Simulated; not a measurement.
Family: cubic cages (RGeO1.5)8. Gas-phase values, no solvent. Each species was relaxed from one start; no search for lower structures was made at this level. Multiplicities of some members were assumed. All members: neutral, multiplicity 1. Level: PBE-D3(BJ)/def2-SVP.  The removal energy is E(N − 1 electrons) − E(N electrons) at the parent's geometry; ε(HOMO) is measured against the vacuum level.

```
species               −ε(HOMO) (eV)  vertical ionisation energy (Delta-SCF) (eV)
--------------------  -------------  -------------------------------------------
(C2H5GeO1.5)8 cube             6.23                                         7.96
(CH3GeO1.5)8 cube              6.36                                         8.13
(CH2=CHGeO1.5)8 cube           6.53                                         8.01
(HGeO1.5)8 cube                6.95                                         8.88
(OHGeO1.5)8 cube               7.41                                         9.16
(CF3GeO1.5)8 cube              8.02                                     withheld
(FGeO1.5)8 cube                8.71                                        10.69
```

**Question.** Fit vertical ionisation energy (Delta-SCF) = a + b·x to the 6 complete rows by least squares, with x = −ε(HOMO) in eV. Give a, b and the rms residual, and predict the withheld value.

**Answer.** Means of the 6 rows: x̄ = 7.0317, ȳ = 8.805 eV. Σ(x − x̄)² = 4.3121 and Σ(x − x̄)(y − ȳ) = 4.8214, so b = 1.118 and a = ȳ − b·x̄ = 0.944 eV. The rms residual is 0.126 eV. At x = 8.02 the line gives 9.91 eV. The run for (CF3GeO1.5)8 cube gave 9.64 eV, so the line is off by 0.27 eV, more than twice the rms residual.

Codes: unnamed code.
